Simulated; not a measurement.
Harmonic frequencies (cm⁻¹) at PBE0-D4/def2-TZVP from the program: 90, 170, 256, 273, 508, 587, 741, 806, 834, 887, 2307, 3491.

Each molecule was computed in one conformer, which needn't be the lowest.

Task: Which molecule is it?
A. `N[Si](Cl)Cl`•
B. `[NH2][Al][SH]`•
C. `[NH][SiH](Cl)Cl`•
D. `F[SiH2][S]`•

Result: C.

Wall times of runs on species here: PBE0-D4/def2-TZVP vibrational analysis (4 runs), 35 s to 1.9 min each. They ran on 2 to 4 threads (processor not recorded). Development build of the program.
